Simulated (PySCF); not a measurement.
Write Cartesian coordinates for `C#CC1=CC=C(C(F)(F)F)O1` as optimised with PBE0-D3(BJ)/def2-SVP.

```
atom  x, y, z in Å
C1     3.2850    1.6540    0.1961
C2     2.2813    0.9831    0.0808
C3     1.1266    0.1821   -0.0616
C4     0.9512   -1.1180   -0.4735
C5    -0.4459   -1.3721   -0.4109
C6    -1.0077   -0.2094    0.0314
C7    -2.4243    0.1625    0.3123
F8    -2.6198    0.4447    1.6016
F9    -2.8025    1.2324   -0.3866
F10   -3.2232   -0.8537   -0.0126
O11   -0.0758    0.7302    0.2467
H12    4.1720    2.2517    0.3022
H13    1.7404   -1.7981   -0.7834
H14   -0.9739   -2.2887   -0.6613
```

Any rigid rotation of these coordinates is as good. Atoms count from 1 in this order. Of the pairs four or more bonds apart, F10···H14 is among the closest relative to their van der Waals radii: 2.75 Å, 103 % of the sum of Bondi's values. All 3 C–F bonds measure 1.333 to 1.334 Å. The C–C distances run from 1.213 Å (C1≡C2, drawn triple) to 1.491 Å (C6–C7, drawn single), a spread of 0.278 Å. The 5-membered ring C3–C4–C5–C6–O11 has internal angles of 105.5° to 111.3° (sum 540°, against 540° for a flat polygon); it is planar, 0.00 Å rms from its mean plane, widest ring torsion 0°.

Bonds between heavy atoms (Å): C1≡C2 1.213, C2–C3 1.412, C3–C4 1.375, C4–C5 1.421, C5–C6 1.365, C6–C7 1.491, C7–F8 1.334, C7–F9 1.333, C7–F10 1.333, C6–O11 1.341, C3–O11 1.357.

Method used: PBE0-D3(BJ)/def2-SVP geometry optimisation, gas phase in PySCF.

Point group: near Cs, missed by 0.12 Å at most; the miss may be what the optimiser left on a soft mode. PBE0-D3(BJ)/def2-SVP frequencies: not computed here.

The run took 80 s of wall time on one thread of an Arm Neoverse V2, on a shared host, and the process peaked at 0.79 GiB of memory. These figures are those of the optimisation.
